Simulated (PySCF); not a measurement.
# Finite-field polarisability of F (fluorine, neutral)

[He] 2s2 2p5, 2P determinant. Calculation: PySCF 2.14, in def2-QZVPPD (8s5p4d2f1g, 66 functions); the non-relativistic Hamiltonian (point nucleus). Frozen: 1s2. Energy changes in a uniform field (μhartree):

```csv
axis,F (au),HF,MP2,CCSD,CCSD(T)
x,0.0081,-101.127,-110.390,-109.116,-110.505
x,0.0162,-404.607,-441.704,-436.605,-442.172
y,0.0077,-100.279,-112.149,-110.582,-112.531
y,0.0154,-401.374,-448.967,-442.683,-450.508
```

By symmetry the remaining axis equals y.

(1) Derive α along x at CCSD(T) from the two fields.

(2) And the mean polarisability at each level?

## Answers

(1) With ΔE = −αF²/2 − γF⁴/24, α = −(16 ΔE(F) − ΔE(2F))/(6F²) = 3.368 bohr³.

(2) The components xx, yy, zz at CCSD(T) are 3.368, 3.795, 3.795, the third axis being equal by symmetry to one of the two computed. Means: HF 3.282, MP2 3.643, CCSD 3.595, CCSD(T) 3.653 bohr³. Reference: 3.74 ± 0.08 bohr³ (recommended; Schwerdtfeger and Nagle, table of static dipole polarizabilities (2023 update)).
